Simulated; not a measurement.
Values are calculated unless marked as measured or tabulated.
Task: The mean radii <r> (bohr) of the occupied orbitals of an atom or ion are listed with their occupations. Level of theory: Dirac Kohn-Sham, LB94 model potential, spin-unpolarised, spherical densities, finite nucleus; Fermi nuclear charge, rms radius of each element as measured or else 0.836 A^(1/3) + 0.57 fm (a radial shooting solver on a logarithmic mesh with Libxc functionals).

| orbital | occ. | <r> |
|---|---|---|
| 1s1/2 | 2 | 0.01259 |
| 2s1/2 | 2 | 0.05194 |
| 2p1/2 | 2 | 0.04166 |
| 2p3/2 | 4 | 0.05261 |
| 3s1/2 | 2 | 0.1356 |
| 3p1/2 | 2 | 0.1268 |
| 3p3/2 | 4 | 0.1464 |
| 3d3/2 | 4 | 0.1258 |
| 3d5/2 | 6 | 0.1315 |
| 4s1/2 | 2 | 0.2937 |
| 4p1/2 | 2 | 0.2908 |
| 4p3/2 | 4 | 0.3287 |
| 4d3/2 | 4 | 0.3232 |
| 4d5/2 | 6 | 0.3342 |
| 4f5/2 | 6 | 0.3182 |
| 4f7/2 | 8 | 0.3235 |
| 5s1/2 | 2 | 0.5996 |
| 5p1/2 | 2 | 0.6190 |
| 5p3/2 | 4 | 0.7008 |
| 5d3/2 | 4 | 0.7714 |
| 5d5/2 | 6 | 0.7994 |
| 6s1/2 | 2 | 1.311 |
| 6p1/2 | 2 | 1.451 |
| 6p3/2 | 4 | 1.691 |
| 5f5/2 | 6 | 1.141 |
| 5f7/2 | 2 | 1.173 |

Name the element and its charge. Open shells, if any, fill j = l - 1/2 first.

Result: Z = 97, berkelium, charge +3: Bk3+ in [Rn] 5f8. The 1s radius gives Z: for a bare nucleus <r> = (2 gamma + 1)/(2Z) with gamma = sqrt(1 - (Z/c)^2), 0.01244 bohr for Z = 97, and screening makes it slightly larger (0.01259 here). The occupations add up to 94, and the charge is Z minus that.

Timing: the run behind this took 0.27 s of wall time on one thread (processor not recorded).
